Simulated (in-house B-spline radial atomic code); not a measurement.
Ionisation energies with and without relativity, with size and susceptibility from the Dirac run. Dirac energy differences include first-order Breit, QED and recoil terms. NIST's values go from ground level to ground level; the uncertainty of those that are theory runs from under 0.1 % in few-electron ions to several per cent in heavy many-electron ones. Computed with a radial B-spline atomic code at the basis-set limit: non-relativistic Hartree-Fock and Dirac-Hartree-Fock, averages of the configuration (point nuclei without relativity, finite nuclei with it).

For ions that NIST doesn't list, the configuration is carried over from the isoelectronic series.

```
 ion  configuration  configuration after  ionisation non-relativistic (eV)  ionisation Dirac Breit and QED (eV)  tabulated value (eV)    tabulated kind  radius at density 0.001 (bohr)  diamagnetic susceptibility (10⁻⁶ cm³/mol)
 N6+            1s1                 bare                             666.7                                667.0              667.0461  tabulated theory                          0.8283                                  -0.048415
Ar6+       [Ne] 3s2             [Ne] 3s1                             121.9                                122.3                124.41    semi-empirical                           2.398                                    -3.7089
Kr6+  [Ar] 3d10 4s2        [Ar] 3d10 4s1                             105.4                                107.0                109.13  tabulated theory                            2.62                                    -8.5779
Es6+       [Rn] 5f7             [Rn] 5f6                             105.7                                 93.6                    97  tabulated theory                           2.973                                    -30.979
Ds6+  [Rn] 5f14 6d4        [Rn] 5f14 6d3                              83.4                                 80.3                     -                 -                           3.079                                    -32.513
Rg6+  [Rn] 5f14 6d5        [Rn] 5f14 6d4                              86.1                                 83.0                     -                 -                           3.074                                    -33.035
```

Run times: 22 timed runs behind this took 0.01 to 1.9 s of wall time each (median 0.17 s), on one thread (processor not recorded).
